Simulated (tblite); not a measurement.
Compound: CH5O2Si (doublet state).
Numbering: `[CH3:1][Si@H:2]([O:3])[OH:4]` (hydrogens: H5, H6, H7 on C1; H8 on Si2; H9 on O4)

Computed with GFN2-xTB (tblite), gas phase: L-BFGS steps from a force-field or distance-geometry start until the largest atomic force falls under 0.01 eV/Å.

Step 30: E = -396.3992 eV
```
atom  x, y, z in Å  |  force x, y, z in eV/Å
C1     -1.1883   -0.3281    0.1596    0.029  -0.004   0.028
Si2     0.7537   -0.1596   -0.3304    0.015   0.054  -0.004
O3      1.5156   -1.3730    0.1869   -0.012  -0.060   0.031
O4      1.0909    1.3586    0.1716   -0.019  -0.046  -0.046
H5     -1.4920   -1.3095   -0.1639   -0.013   0.040  -0.037
H6     -1.1949   -0.2431    1.2339    0.006   0.009   0.013
H7     -1.7339    0.4700   -0.3177    0.004  -0.045   0.020
H8      0.4549    0.0908   -1.7475   -0.006   0.013  -0.038
H9      1.8075    1.4999    0.7823   -0.005   0.039   0.034
```

Step 31: E = -396.4002 eV
```
atom  x, y, z in Å  |  force x, y, z in eV/Å
C1     -1.1875   -0.3265    0.1605    0.028  -0.009   0.028
Si2     0.7575   -0.1616   -0.3367   -0.005   0.090   0.022
O3      1.5155   -1.3727    0.1908   -0.015  -0.075   0.026
O4      1.0986    1.3577    0.1611   -0.038  -0.050  -0.054
H5     -1.4921   -1.3070   -0.1650   -0.012   0.035  -0.036
H6     -1.1922   -0.2450    1.2352    0.018   0.009   0.008
H7     -1.7367    0.4721   -0.3122    0.024  -0.043   0.013
H8      0.4544    0.0890   -1.7522   -0.002   0.012  -0.032
H9      1.7962    1.5001    0.7932    0.001   0.031   0.026
```

Step 32: E = -396.4011 eV
```
atom  x, y, z in Å  |  force x, y, z in eV/Å
C1     -1.1854   -0.3250    0.1616    0.023  -0.014   0.021
Si2     0.7630   -0.1642   -0.3421   -0.029   0.084   0.035
O3      1.5121   -1.3768    0.1953   -0.026  -0.054   0.009
O4      1.1063    1.3558    0.1500   -0.034  -0.035  -0.044
H5     -1.4912   -1.3035   -0.1679   -0.008   0.019  -0.026
H6     -1.1872   -0.2464    1.2365    0.025   0.002   0.006
H7     -1.7393    0.4730   -0.3063    0.043  -0.025   0.005
H8      0.4524    0.0889   -1.7560    0.010   0.006  -0.015
H9      1.7830    1.5042    0.8036   -0.005   0.016   0.009
```

Step 33: E = -396.4017 eV
```
atom  x, y, z in Å  |  force x, y, z in eV/Å
C1     -1.1828   -0.3243    0.1621    0.011  -0.015   0.014
Si2     0.7663   -0.1662   -0.3431   -0.038   0.044   0.027
O3      1.5069   -1.3833    0.1975   -0.035  -0.015  -0.006
O4      1.1101    1.3541    0.1438   -0.025  -0.012  -0.031
H5     -1.4899   -1.3007   -0.1710   -0.005  -0.001  -0.012
H6     -1.1825   -0.2469    1.2369    0.022  -0.008   0.010
H7     -1.7401    0.4724   -0.3031    0.052  -0.001  -0.002
H8      0.4508    0.0906   -1.7561    0.021   0.000  -0.003
H9      1.7748    1.5103    0.8078   -0.004   0.007   0.004
```

Q: Estimate the geometry and energy of step 34. (The exact step hangs on the optimiser's Hessian estimate; all steps are aligned on step 33, rigid shifts and turns removed.)

A: E = -396.4020 eV, largest force 0.055 eV/Å
```
atom  x, y, z in Å  |  force x, y, z in eV/Å
C1     -1.1806   -0.3241    0.1622   -0.002  -0.014   0.011
Si2     0.7667   -0.1673   -0.3415   -0.029   0.005   0.007
O3      1.5024   -1.3883    0.1975   -0.039   0.014  -0.010
O4      1.1110    1.3534    0.1404    0.001   0.011   0.000
H5     -1.4888   -1.2993   -0.1732   -0.004  -0.014  -0.003
H6     -1.1789   -0.2471    1.2367    0.015  -0.014   0.015
H7     -1.7396    0.4717   -0.3018    0.052   0.016  -0.005
H8      0.4505    0.0921   -1.7543    0.024  -0.003  -0.003
H9      1.7709    1.5149    0.8087   -0.017   0.001  -0.012
```

The energy changes by -0.0004 eV. The first-order estimate −F·Δx gives -0.0005 eV and the mean of the old and new forces, exact on a quadratic surface, -0.0003 eV. The step makes an angle of 67° with the force vector and moves no atom by more than 0.007 Å.

What follows is the cost of the whole relaxation. Hardware: one thread of an Arm Neoverse V2 (shared host). Cost: 0.22 s wall.
